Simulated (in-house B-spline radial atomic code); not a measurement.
## Binding energies in the radium ion Ra⁺

NIST's tabulated ground configuration is [Rn] 7s1; each binding energy is the energy of the ion with one electron taken from that subshell, relaxed, less that of the parent. Computed with a radial B-spline atomic code at the basis-set limit: Dirac-Kohn-Sham PBE0, spherical fractional occupations, Fermi nucleus of rms radius 5.7211 fm. Energies include first-order Breit, QED and recoil terms.

Caution: exact exchange at fractional occupations of open shells leaves self-interaction of up to several eV.

```tsv
subshell	X-ray name	binding energy (eV)	-ε (eV)	relaxation (eV)
1s	K	104159	104092.6	-626.7
2s	L1	19190.8	19161.2	-113.0
2p1/2	L2	18520.7	18452.7	-149.1
2p3/2	L3	15458.8	15376.6	-129.8
3s	M1	4791.7	4776.7	-32.6
3p1/2	M2	4471.9	4453.1	-35.5
3p3/2	M3	3776.6	3750.9	-34.9
3d3/2	M4	3263.5	3227.3	-42.4
3d5/2	M5	3120.2	3082.0	-42.3
4s	N1	1198.2	1187.1	-15.2
4p1/2	N2	1054.2	1042.7	-15.2
4p3/2	N3	877.4	863.3	-15.8
4d3/2	N4	644.7	629.7	-15.9
4d5/2	N5	612.1	596.3	-16.2
4f5/2	N6	307	290.2	-16.5
4f7/2	N7	299.1	281.9	-16.6
5s	O1	262.4	254.9	-8.4
5p1/2	O2	207.9	200.5	-8.1
5p3/2	O3	169.3	161.2	-8.3
5d3/2	O4	88.81	81.30	-7.49
5d5/2	O5	83.36	75.67	-7.58
6s	P1	47.69	43.02	-4.79
6p1/2	P2	32.36	28.08	-4.35
6p3/2	P3	26.52	22.20	-4.32
7s	-	9.68	7.61	-2.08
```

Relaxation = -ε minus the binding energy without Breit, QED and recoil terms. With a density functional, K lines can miss by some tenths of a per cent, more in light atoms. For a density functional the relaxation so defined is negative, because -ε of a Kohn-Sham level is smaller than the binding energy.

Emission lines follow as differences of binding energies, with λ = 12398.42 eV·Å / E:

```json
{"line": "K-L3", "holes": "1s → 2p3/2", "energy (eV)": "88699.8", "wavelength (Å)": "0.13978"}
{"line": "K-L2", "holes": "1s → 2p1/2", "energy (eV)": "85637.9", "wavelength (Å)": "0.14478"}
{"line": "K-M3", "holes": "1s → 3p3/2", "energy (eV)": "100382.0", "wavelength (Å)": "0.12351"}
{"line": "L3-M5", "holes": "2p3/2 → 3d5/2", "energy (eV)": "12338.6", "wavelength (Å)": "1.0048"}
{"line": "L2-M4", "holes": "2p1/2 → 3d3/2", "energy (eV)": "15257.2", "wavelength (Å)": "0.81263"}
{"line": "L1-M3", "holes": "2s → 3p3/2", "energy (eV)": "15414.2", "wavelength (Å)": "0.80435"}
{"line": "L3-M1", "holes": "2p3/2 → 3s", "energy (eV)": "10667.1", "wavelength (Å)": "1.1623"}
{"line": "L2-N4", "holes": "2p1/2 → 4d3/2", "energy (eV)": "17876.0", "wavelength (Å)": "0.69358"}
{"line": "M5-N7", "holes": "3d5/2 → 4f7/2", "energy (eV)": "2821.1", "wavelength (Å)": "4.3949"}
{"line": "M4-N6", "holes": "3d3/2 → 4f5/2", "energy (eV)": "2956.5", "wavelength (Å)": "4.1936"}
```

Q: What screening constant σ does Moseley's law, E = (3/4)·13.6057 eV·(Z - σ)², need for K-L3?

A: σ = -5.23.

Moseley's non-relativistic formula needs a falling, then negative, screening constant for heavy elements, because relativity binds the 1s electron more strongly than the formula allows.

Q: What does it cost to remove both a 4d3/2 and a 5p3/2 electron?

A: 836.18 eV, which is 22.15 eV more than the two single binding energies together.

Q: What does it cost to remove both a 3p3/2 and a 3d3/2 electron?

A: 7126.3 eV, which is 86.23 eV more than the two single binding energies together.

Q: What does it cost to remove both a 4d5/2 and a 6p1/2 electron?

A: 657.17 eV, which is 12.68 eV more than the two single binding energies together.

Timing: 39 timed runs behind this needed 1.7 to 2.3 s of wall time each (median 1.9 s), on one thread (processor not recorded).
